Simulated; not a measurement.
Born–Oppenheimer molecular dynamics of FH10N3Si (15 atoms, charge 0, multiplicity 1). It starts from a rough guess of a transition structure, not a stationary point.

These are results of UKS B3LYP-D4/STO-3G, not measurements.

| Item | Value |
| --- | --- |
| ensemble | NVE (velocity Verlet) |
| time step | 0.5 fs |
| steps asked | 150 |
| starting velocities drawn for | 1000 K |
| seed | 735444 |

Frames 1 fs apart, positions in Å, forces in eV/Å.

Velocities at 30.0 fs (Å/ps):

```
Si 3.98 -1.94 -2.18
N -3.94 4.18 -2.77
H -35.20 -36.85 3.78
H 12.65 -13.85 -5.42
N -0.87 -2.51 9.20
H 17.74 -23.17 -31.76
F 2.67 0.46 -4.56
H -7.37 18.80 20.90
N -0.45 0.65 3.36
H -41.54 78.09 7.40
H -24.41 -20.66 39.42
H -33.40 -8.43 -17.64
H 10.16 14.63 -17.20
H 19.44 -27.27 22.70
H -6.08 31.86 -11.44
```

```xyz
15
Properties=species:S:1:pos:R:3:forces:R:3 time_fs=30.0 energy_less_start_eV=0.407 T=755
Si -0.514 -1.133 -0.299 -1.78 -2.69 -1.44
N -0.511 0.044 1.074 -1.72 -0.25 2.78
H 0.189 -2.441 -0.615 -1.20 0.09 0.61
H -1.784 -1.546 0.224 -0.61 -1.37 0.18
N -1.363 -0.185 -1.597 0.50 -0.57 -0.94
H 1.564 0.407 -0.277 -1.21 -0.26 0.35
F 1.006 -0.599 -0.741 3.59 1.78 -1.13
H 0.579 0.711 0.970 -2.25 1.00 1.59
N 1.503 1.266 0.571 4.65 0.89 -1.59
H -1.511 0.390 0.897 1.26 1.03 -0.07
H -0.730 -0.404 2.034 1.03 0.15 -1.07
H -1.914 -0.957 -2.098 -0.02 0.64 0.10
H -0.649 0.062 -2.362 -0.31 -0.06 0.36
H 2.459 1.363 1.023 -0.72 -0.79 0.57
H 1.472 2.196 0.110 -1.20 0.41 -0.30
15
Properties=species:S:1:pos:R:3:forces:R:3 time_fs=31.0 energy_less_start_eV=0.424 T=748
Si -0.510 -1.136 -0.301 -2.20 -2.93 -1.23
N -0.516 0.048 1.072 -3.34 0.16 3.79
H 0.148 -2.477 -0.608 -0.87 0.53 0.55
H -1.774 -1.567 0.219 -0.63 -1.22 0.22
N -1.364 -0.188 -1.589 0.40 -0.82 -2.26
H 1.575 0.383 -0.306 -1.41 0.34 1.04
F 1.010 -0.598 -0.746 3.48 1.32 -1.26
H 0.561 0.734 0.998 -1.72 0.84 1.15
N 1.504 1.268 0.574 4.75 1.52 -2.08
H -1.544 0.471 0.905 2.82 -0.12 0.17
H -0.750 -0.423 2.067 1.13 0.81 -2.36
H -1.946 -0.961 -2.115 0.68 1.33 0.68
H -0.641 0.076 -2.377 -0.93 -0.35 1.02
H 2.474 1.332 1.048 -1.42 -0.45 0.06
H 1.460 2.228 0.098 -0.75 -0.94 0.52
15
Properties=species:S:1:pos:R:3:forces:R:3 time_fs=32.0 energy_less_start_eV=0.410 T=759
Si -0.507 -1.139 -0.304 -2.72 -3.05 -0.98
N -0.523 0.052 1.073 -3.86 0.69 4.07
H 0.099 -2.507 -0.596 -0.44 0.82 0.44
H -1.770 -1.599 0.217 -0.48 -0.91 0.22
N -1.365 -0.191 -1.581 0.29 -0.83 -2.90
H 1.574 0.362 -0.326 -1.41 0.87 1.56
F 1.015 -0.597 -0.752 3.17 0.80 -1.35
H 0.527 0.765 1.037 -0.90 0.63 0.51
N 1.509 1.270 0.576 3.83 1.54 -2.13
H -1.551 0.552 0.914 3.40 -1.00 0.25
H -0.758 -0.435 2.077 1.04 1.09 -2.74
H -1.973 -0.953 -2.125 1.04 1.58 0.99
H -0.642 0.086 -2.382 -1.17 -0.49 1.30
H 2.476 1.297 1.073 -1.58 -0.03 -0.26
H 1.442 2.252 0.091 -0.22 -1.69 1.02
15
Properties=species:S:1:pos:R:3:forces:R:3 time_fs=33.0 energy_less_start_eV=0.176 T=897
Si -0.505 -1.144 -0.307 -3.26 -2.98 -0.69
N -0.532 0.057 1.077 -3.46 1.27 3.65
H 0.046 -2.531 -0.580 0.06 0.93 0.28
H -1.771 -1.639 0.217 -0.22 -0.46 0.20
N -1.365 -0.195 -1.576 0.24 -0.67 -2.80
H 1.558 0.350 -0.331 -1.22 1.29 1.87
F 1.022 -0.595 -0.758 2.70 0.31 -1.36
H 0.485 0.803 1.081 -0.04 0.24 -0.20
N 1.516 1.273 0.575 2.25 1.08 -1.84
H -1.526 0.623 0.925 3.17 -1.55 0.22
H -0.757 -0.436 2.062 0.75 1.02 -2.33
H -1.989 -0.930 -2.125 1.01 1.40 1.00
H -0.654 0.092 -2.375 -1.04 -0.46 1.20
H 2.463 1.262 1.096 -1.23 0.37 -0.37
H 1.421 2.260 0.094 0.28 -1.79 1.16
15
Properties=species:S:1:pos:R:3:forces:R:3 time_fs=34.0 energy_less_start_eV=-0.166 T=1097
Si -0.504 -1.149 -0.311 -3.73 -2.69 -0.41
N -0.544 0.063 1.083 -2.13 1.87 2.42
H -0.006 -2.545 -0.561 0.59 0.85 0.07
H -1.774 -1.684 0.218 0.05 0.04 0.18
N -1.365 -0.199 -1.573 0.26 -0.36 -1.95
H 1.532 0.350 -0.318 -0.92 1.51 1.93
F 1.031 -0.593 -0.765 2.14 -0.05 -1.24
H 0.442 0.842 1.123 0.67 -0.32 -0.81
N 1.524 1.276 0.574 0.45 0.28 -1.36
H -1.471 0.680 0.938 2.17 -1.64 0.12
H -0.749 -0.428 2.025 0.28 0.53 -1.04
H -1.996 -0.894 -2.117 0.56 0.81 0.70
H -0.675 0.094 -2.356 -0.54 -0.24 0.69
H 2.438 1.230 1.116 -0.53 0.67 -0.24
H 1.403 2.250 0.107 0.67 -1.26 0.95
15
Properties=species:S:1:pos:R:3:forces:R:3 time_fs=35.0 energy_less_start_eV=-0.281 T=1163
Si -0.505 -1.156 -0.314 -4.02 -2.21 -0.19
N -0.558 0.070 1.091 0.15 2.27 0.40
H -0.053 -2.552 -0.542 1.10 0.60 -0.15
H -1.776 -1.729 0.222 0.24 0.53 0.18
N -1.365 -0.204 -1.571 0.41 0.04 -0.44
H 1.496 0.364 -0.286 -0.58 1.40 1.67
F 1.040 -0.591 -0.772 1.56 -0.19 -0.95
H 0.405 0.878 1.157 1.14 -0.95 -1.22
N 1.533 1.280 0.572 -1.13 -0.73 -0.72
H -1.396 0.721 0.953 0.37 -1.05 -0.09
H -0.738 -0.415 1.978 -0.34 -0.41 1.09
H -1.998 -0.851 -2.102 -0.31 -0.09 0.10
H -0.702 0.094 -2.332 0.26 0.16 -0.15
H 2.408 1.205 1.133 0.30 0.80 0.04
H 1.392 2.229 0.129 0.86 -0.17 0.43
15
Properties=species:S:1:pos:R:3:forces:R:3 time_fs=36.0 energy_less_start_eV=0.026 T=984
Si -0.507 -1.163 -0.318 -4.06 -1.64 -0.05
N -0.571 0.078 1.099 2.94 1.98 -1.56
H -0.089 -2.552 -0.524 1.53 0.25 -0.37
H -1.777 -1.768 0.227 0.33 0.95 0.19
N -1.364 -0.208 -1.569 0.63 0.40 1.22
H 1.455 0.392 -0.239 -0.20 0.86 1.00
F 1.050 -0.589 -0.780 0.95 -0.11 -0.48
H 0.379 0.906 1.180 1.36 -1.51 -1.36
N 1.541 1.284 0.569 -2.11 -1.70 0.21
H -1.317 0.753 0.966 -1.97 0.30 -0.39
H -0.730 -0.406 1.942 -0.89 -1.40 3.19
H -2.003 -0.808 -2.086 -1.32 -1.00 -0.59
H -0.726 0.095 -2.308 1.11 0.60 -1.06
H 2.381 1.187 1.151 0.91 0.77 0.31
H 1.388 2.207 0.156 0.80 1.23 -0.24
15
Properties=species:S:1:pos:R:3:forces:R:3 time_fs=37.0 energy_less_start_eV=0.399 T=767
Si -0.510 -1.171 -0.321 -3.79 -1.13 -0.01
N -0.582 0.088 1.106 4.85 0.79 -1.90
H -0.111 -2.551 -0.510 1.81 -0.11 -0.54
H -1.774 -1.799 0.233 0.32 1.23 0.21
N -1.363 -0.213 -1.566 0.73 0.51 2.03
H 1.412 0.427 -0.182 0.20 -0.10 -0.11
F 1.061 -0.587 -0.788 0.29 0.07 0.08
H 0.366 0.919 1.190 1.35 -1.85 -1.26
N 1.548 1.286 0.566 -2.36 -1.93 1.41
H -1.257 0.788 0.976 -3.72 1.60 -0.59
H -0.730 -0.409 1.936 -1.08 -1.43 3.54
H -2.020 -0.774 -2.075 -1.83 -1.37 -0.93
H -0.739 0.102 -2.295 1.51 0.81 -1.52
H 2.363 1.177 1.172 1.07 0.64 0.34
H 1.393 2.196 0.180 0.65 2.27 -0.75
15
Properties=species:S:1:pos:R:3:forces:R:3 time_fs=38.0 energy_less_start_eV=0.417 T=753
Si -0.514 -1.179 -0.325 -3.27 -0.77 -0.03
N -0.590 0.098 1.111 4.66 -0.07 -0.62
H -0.116 -2.550 -0.500 1.91 -0.36 -0.63
H -1.768 -1.817 0.242 0.25 1.34 0.21
N -1.362 -0.217 -1.562 0.52 0.34 1.36
H 1.371 0.462 -0.127 0.56 -1.32 -1.49
F 1.072 -0.585 -0.796 -0.37 0.20 0.58
H 0.365 0.914 1.188 1.11 -1.93 -0.96
N 1.553 1.287 0.565 -2.04 -0.73 2.61
H -1.232 0.837 0.980 -3.64 1.34 -0.43
H -0.741 -0.426 1.962 -0.88 -0.27 1.89
H -2.055 -0.753 -2.073 -1.34 -0.95 -0.61
H -0.739 0.116 -2.295 1.15 0.58 -1.17
H 2.354 1.172 1.196 0.80 0.50 0.06
H 1.403 2.207 0.197 0.58 2.11 -0.77
15
Properties=species:S:1:pos:R:3:forces:R:3 time_fs=39.0 energy_less_start_eV=0.312 T=813
Si -0.520 -1.187 -0.329 -2.58 -0.59 -0.04
N -0.595 0.108 1.117 3.03 0.15 0.77
H -0.102 -2.553 -0.497 1.80 -0.40 -0.62
H -1.760 -1.824 0.253 0.15 1.28 0.18
N -1.361 -0.220 -1.558 0.09 0.16 -0.24
H 1.336 0.483 -0.086 0.84 -2.31 -2.68
F 1.082 -0.583 -0.804 -0.95 0.25 0.95
H 0.376 0.892 1.177 0.74 -1.68 -0.55
N 1.557 1.288 0.565 -1.51 1.33 3.37
H -1.240 0.898 0.980 -2.15 -0.36 -0.02
H -0.760 -0.445 2.006 -0.54 1.08 -0.15
H -2.101 -0.741 -2.077 -0.17 -0.15 0.07
H -0.728 0.136 -2.307 0.31 0.03 -0.30
H 2.353 1.172 1.220 0.34 0.36 -0.38
H 1.419 2.236 0.207 0.61 0.85 -0.37
15
Properties=species:S:1:pos:R:3:forces:R:3 time_fs=40.0 energy_less_start_eV=0.344 T=796
Si -0.526 -1.196 -0.332 -1.86 -0.54 -0.01
N -0.598 0.119 1.123 1.31 0.63 1.52
H -0.071 -2.559 -0.500 1.50 -0.22 -0.53
H -1.750 -1.818 0.266 0.03 1.04 0.13
N -1.359 -0.224 -1.553 -0.33 0.13 -1.75
H 1.308 0.484 -0.070 1.22 -2.38 -3.07
F 1.093 -0.580 -0.812 -1.38 0.26 1.18
H 0.393 0.853 1.160 0.37 -1.09 -0.14
N 1.560 1.290 0.567 -1.17 2.65 3.30
H -1.269 0.955 0.980 -0.52 -2.03 0.32
H -0.784 -0.454 2.049 -0.21 1.92 -1.53
H -2.150 -0.730 -2.080 0.98 0.51 0.68
H -0.714 0.155 -2.321 -0.51 -0.53 0.56
H 2.356 1.176 1.241 -0.03 0.26 -0.74
H 1.441 2.274 0.214 0.60 -0.62 0.09
15
Properties=species:S:1:pos:R:3:forces:R:3 time_fs=41.0 energy_less_start_eV=0.378 T=777
Si -0.534 -1.204 -0.336 -1.18 -0.49 0.06
N -0.599 0.130 1.129 0.05 0.72 1.66
H -0.026 -2.567 -0.507 1.06 0.13 -0.37
H -1.740 -1.802 0.279 -0.11 0.68 0.09
N -1.357 -0.227 -1.550 -0.58 0.19 -2.63
H 1.292 0.462 -0.083 1.72 -1.49 -2.59
F 1.102 -0.578 -0.819 -1.65 0.25 1.24
H 0.414 0.804 1.142 0.14 -0.26 0.19
N 1.561 1.293 0.572 -1.16 2.51 2.47
H -1.303 0.994 0.983 0.67 -2.95 0.46
H -0.810 -0.445 2.077 0.06 2.17 -2.16
H -2.189 -0.715 -2.076 1.69 0.83 0.99
H -0.705 0.171 -2.331 -1.03 -0.89 1.08
H 2.358 1.183 1.254 -0.16 0.18 -0.88
H 1.468 2.306 0.221 0.48 -1.58 0.39
```

Of the whole run (75 fs, mean temperature of the second half 774 K): The conserved energy stayed within 0.68 meV per atom of its start (net change 0.032 meV per atom), so the integration is sound. A run of 0.075 ps of so small a system gives no equilibrium averages. The orbitals stay closed-shell, which can raise the energy where a bond breaks towards radicals; this wasn't checked here. Limits of this set-up: minimal basis.

Time of the run: 11 min on 1 CPU thread of a shared host.
